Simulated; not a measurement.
All-electron atom: At4+ in [Hg] 6p1. All-electron calculation, scalar-relativistic Kohn-Sham, SCAN, spin-unpolarised, spherical densities, finite nucleus; meta-GGA in the generalised Kohn-Sham scheme; Fermi nuclear charge, rms radius 5.5391 fm. Program: a radial shooting solver on a logarithmic mesh with Libxc functionals.

Radial electron density D(r) = 4 pi r^2 rho(r):

```
   r/bohr * D(r) (the largest magnitude, 163, reaches the edge; | marks zero)
0.0006945 |  *
0.0008085 |   *
0.0009488 |    *
 0.001105 |     *
 0.001296 |      *
 0.001521 |        *
 0.001771 |          *
 0.002078 |            *
 0.002439 |               *
 0.002839 |                  *
 0.003332 |                     *
 0.003878 |                        *
 0.004551 |                            *
 0.005341 |                                *
 0.006218 |                                   *
 0.007297 |                                     *
 0.008563 |                                       *
 0.009968 |                                       *
   0.0117 |                                       *
  0.01362 |                                      *
  0.01598 |                                    *
  0.01875 |                                   *
  0.02183 |                                   *
  0.02562 |                                      *
  0.02983 |                                          *
    0.035 |                                                *
  0.04108 |                                                    *
  0.04782 |                                                      *
  0.05612 |                                                    *
  0.06585 |                                               *
  0.07666 |                                           *
  0.08997 |                                           *
   0.1047 |                                              *
   0.1229 |                                                  *
   0.1442 |                                                  *
   0.1679 |                                           *
    0.197 |                                  *
   0.2312 |                             *
   0.2692 |                               *
   0.3159 |                                  *
   0.3678 |                                 *
   0.4316 |                          *
   0.5065 |                  *
   0.5896 |            *
   0.6919 |          *
   0.8055 |         *
   0.9452 |       *
    1.109 |     *
    1.291 |   *
    1.515 |  *
    1.778 | *
     2.07 |*
    2.429 *
    2.828 *
    3.319 *
    3.895 *
    4.534 *
    5.321 *
```

D(r) has 4 maxima, at r = 0.00997, 0.0471, 0.131, 0.334 bohr, and minima at 0.0195, 0.0837, 0.237 bohr, inside which lie 1.86, 10.92, 30.09 electrons.

Time and hardware: the run behind this took 0.17 s of wall time on one thread (processor not recorded).
